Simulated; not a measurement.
Numerical settings for neutral neptunium, [Rn] 5f4 6d1 7s2. Calculated with a radial shooting solver on a logarithmic mesh with Libxc functionals: scalar-relativistic Kohn-Sham, r2SCAN, spin-polarised, spherical densities, finite nucleus; open shells are filled with parallel spins first (spin-orbit coupling, left out, can overturn this in heavy ions); meta-GGA in the generalised Kohn-Sham scheme; Fermi nuclear charge, rms radius 5.7436 fm. The defaults (mesh step 0.008 in ln r, mesh end at 40 bohr or more with all orbitals vanishing there, Anderson mixing 0.5 over 9 steps, residual threshold near 1e-9 with the energy settled to 1e-9 hartree or 1e-11 of itself, here a cap of 65 iterations) give E = -28751.794 hartree and 6d at -2.717 eV in 12 iterations. Run on one thread of a shared host, so times are rough (Arm Neoverse V1): 0.34 s of CPU time, 0.34 s wall, 12 iterations on 2440 mesh points. Changes against that run (0 stands for a change within the tolerance of the run):

| setting | iterations | converged | E (mhartree) | e(6d) (meV) | CPU (s) |
|---|---|---|---|---|---|
| mesh step in ln r 0.03 | 12 | yes | -0.11 | +0.014 | 0.11 |
| mesh step in ln r 0.08 | 2 | no | diverged | - | 0.03 |
| mesh step in ln r 0.012 | 12 | yes | +0.00786 | 0 | 0.23 |
| residual threshold 1e-13 | 38 | yes | 0 | 0 | 0.63 |
| residual threshold 0.001 | 11 | yes | +0.00121 | -0.0383 | 0.32 |
| mixing 0.01 | 33 | yes | 0 | +0.0142 | 0.82 |
| linear mixing, mixing 0.8 | 65 | no | +4.64e+03 | -4.1e+04 | 2.6 |
| linear mixing, mixing 1 | 5 | no | diverged | - | 0.25 |
| mixing history 3 | 14 | yes | +0.00165 | +0.0184 | 0.38 |
| iteration cap 5 | 5 | no | +9.98 | +76.2 | 0.17 |

No run marked as converged misses the energy by more than 1 mhartree. A mesh that ends early acts as a hard wall.
